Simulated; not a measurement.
The input (input.yaml):

```yaml
crystal:
  periodic: [false, false, false]
  atoms:
    - { symbol: Si, position_ang: [0.0, 0.0, 0.0] }
    - { symbol: F, position_ang: [0.0, 0.0, 1.94] }
    - { symbol: H, position_ang: [1.3768, 0.0, -0.4862] }
    - { symbol: H, position_ang: [-0.6877, 1.1914, -0.4862] }
    - { symbol: H, position_ang: [-0.6877, -1.1914, -0.4862] }
    - { symbol: O, position_ang: [-1.879, 0.0, 0.6243] }
    - { symbol: Al, position_ang: [-3.1927, -0.9643, -0.0916] }
    - { symbol: H, position_ang: [-2.9236, -2.4314, -0.5488] }
    - { symbol: H, position_ang: [-4.6133, -0.3425, -0.2619] }
    - { symbol: H, position_ang: [-1.1493, 0.0, 1.6846] }
basis:
  gaussian: { orbitals: def2-SVP }
hamiltonian:
  xc: r2scanh
relax:
  f_tol: 0.15
  max_steps: 25
  restrain:
    - { distance: [0, 5], at: 1.68, k: 30.0 }
    - { distance: [9, 1], at: 0.92, k: 30.0 }
    - { distance: [0, 1], at: 2.79, k: 30.0 }
    - { distance: [9, 5], at: 2.21, k: 30.0 }
```

Command:

```bash
$ dft run input.yaml --threads 4 --pin off --max-ram 5120MiB --backend cpu --events-out ev --progress --plain --runs-dir out
```

Hardware: 4 threads of Arm Neoverse V1, with other jobs on the host.

**Question.** Roughly how long does this run take, and how much memory?

**Answer.** 33 s, with a peak of 0.22 GiB, for 17 ionic steps.
